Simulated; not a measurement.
`C[N](C)[Ga]([NH2])[SH]` + NH₃ → `C[N](C)[Ga]([NH2])[NH2]` + H₂S  (ligand exchange at a Ga–S bond)

Gas-phase electronic energies from the program, PBE0-D4/def2-TZVP geometries. CCSD(T)/CBS is the MP2 limit (def2-TZVPP, def2-QZVPP) plus CCSD(T) − MP2 in def2-TZVPP, frozen cores. This one scheme is used for every species. Functionals use def2-TZVPP. For Ga outer-core shells are correlated without core-valence functions, which leaves a few kJ/mol of doubt a bond. Scalar relativity is left out up to krypton. One conformer a species, not always the lowest.

| level | ΔE (kcal/mol) |
| --- | --- |
| ωB97M-V | 15.1 |
| B2PLYP | 14.8 |
| SCS-MP2/def2-TZVPP | 14.4 |
| CCSD(T)/def2-TZVPP | 14.7 |

(1) What does CCSD(T)/CBS give? (Best estimate.)

Largest T1 diagnostic among the species: 0.012.

## Answers

(1) Computed: +14.7 kcal/mol. The listed levels differ from it by 0.4, 0.1, -0.3, 0.0 kcal/mol.

CCSD(T)/CBS has its own doubt, a few kJ/mol and more with outer-core shells, so smaller differences from it don't rank the levels.

Wall-clock times of runs on species here: MP2/def2-QZVPP single point (2 runs), 17 to 92 s each. They ran on one NVIDIA H100 GPU, with 2 threads of AMD EPYC 7R13 (where recorded). Some shared hosts and GPUs; development build.
